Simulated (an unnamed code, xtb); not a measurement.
PBE against PBE0 for GeOCl2, multiplicity 1. Each level is taken at its own relaxed geometries (xtb for GFN2-xTB; the unnamed code for the rest; where no basis is named, def2-TZVP; correlated levels with the program's default frozen cores; DFT functionals carry a dispersion term only where D3 is named).

The structure compared is the lowest at PBE0 among those that both levels reach and that pass the checks made (modes over 15 cm⁻¹, clear bonding, no singlet with degenerate open orbitals and, where defined, T1 under 0.022 for singlets or 0.03 for open shells and <S²> within 0.1 of the pure value). Its geometry at PBE0:

```xyz
4

Ge     0.2227     0.0000     0.0000
Cl    -1.0342     0.0000     1.6943
Cl    -1.0342     0.0000    -1.6943
O      1.8459     0.0000     0.0000
```
Charge 0, spin multiplicity 1.

| quantity | GFN2-xTB | PBE | PBE0 | MP2 | PBE − PBE0 |
|---|---|---|---|---|---|
| mean Cl–Ge bond (Å) | 2.086 | 2.137 | 2.110 | 2.108 | +0.027 |
| mean O–Ge bond (Å) | 1.582 | 1.645 | 1.623 | 1.632 | +0.022 |
| highest mode (cm⁻¹) | 916 | 948 | 1006 | 1009 | -58 |
| harmonic zero-point energy (kcal/mol) | 3.04 | 3.28 | 3.50 | 3.54 | -0.22 |

The ab initio and DFT runs are restricted. MP2 started from a stationary point reached with PBE0/def2-TZVP. Only some starts were tried; other isomers or loose complexes may lie lower. Modes are matched by rank, not by symmetry. 

PBE0 is itself an approximate functional, so these are differences between two approximations. Differences are taken before rounding.
Bonds are judged by distance (1.2 times the sum of covalent radii, 1.32 for bridging hydrogen, 1.5 where pieces are held stiffly; atoms across a flat four-ring of two O, N, S or halogen bridges, and doubly bridged s-block atoms, are not joined).
